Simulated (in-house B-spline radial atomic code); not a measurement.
The outermost shell (largest non-relativistic mean radius) with and without relativity; Dirac values are averaged over j. Computed with an all-electron radial atomic-structure program (B-spline basis): non-relativistic Hartree-Fock and Dirac-Hartree-Fock, averages of the configuration (point nuclei without relativity, finite nuclei with it).

For ions that NIST doesn't list, the configuration is carried over from the isoelectronic series.

```
ion           configuration  outermost shell  radius non-relativistic (bohr)  radius Dirac (bohr)  radius change (%)  level non-relativistic (eV)  level Dirac (eV)  spin-orbit splitting (eV)
Cr+                [Ar] 3d5               3d                          1.3588               1.3667            0.58199                      -16.139           -16.018                     0.0815
Ni+                [Ar] 3d9               3d                          1.0329               1.0384            0.53507                      -20.933           -20.752                    0.28089
Tc+            [Kr] 4d5 5s1               5s                          3.2833               3.1872             -2.925                      -13.180           -13.648                          -
Cd+           [Kr] 4d10 5s1                ?                               ?                    ?                  ?                            ?                 ?                          ?
Pr+            [Xe] 4f3 6s1               6s                          4.5007               4.3134            -4.1616                       -9.466           -9.8834                          -
Eu+            [Xe] 4f7 6s1                ?                               ?                    ?                  ?                            ?                 ?                          ?
Lu+           [Xe] 4f14 6s2               6s                          3.6551               3.4235            -6.3369                      -11.939           -12.772                          -
Po+  [Xe] 4f14 5d10 6s2 6p3               6p                          2.7169               2.6278            -3.2804                      -16.544           -16.853                     2.9778
No+           [Rn] 5f14 7s1                ?                               ?                    ?                  ?                            ?                 ?                          ?
Og+  [Rn] 5f14 6d10 7s2 7p5               7p                           2.695               2.5169            -6.6109                      -18.202           -20.041                      12.17
```

Problem. Fill in the row of Cd+.

Solution. outermost shell: 5s; radius non-relativistic (bohr): 2.8981; radius Dirac (bohr): 2.7773; radius change (%): -4.1713; level non-relativistic (eV): -14.921; level Dirac (eV): -15.69.

Problem. Fill in the row of Eu+.

Solution. outermost shell: 6s; radius non-relativistic (bohr): 4.3049; radius Dirac (bohr): 4.0876; radius change (%): -5.047; level non-relativistic (eV): -9.889; level Dirac (eV): -10.422.

Problem. Fill in the row of No+.

Solution. outermost shell: 7s; radius non-relativistic (bohr): 4.3361; radius Dirac (bohr): 3.6073; radius change (%): -16.807; level non-relativistic (eV): -9.836; level Dirac (eV): -11.919.

Timing: 20 timed runs behind this took 0.05 to 2.5 s of wall time each (median 0.78 s), on one thread (processor not recorded).
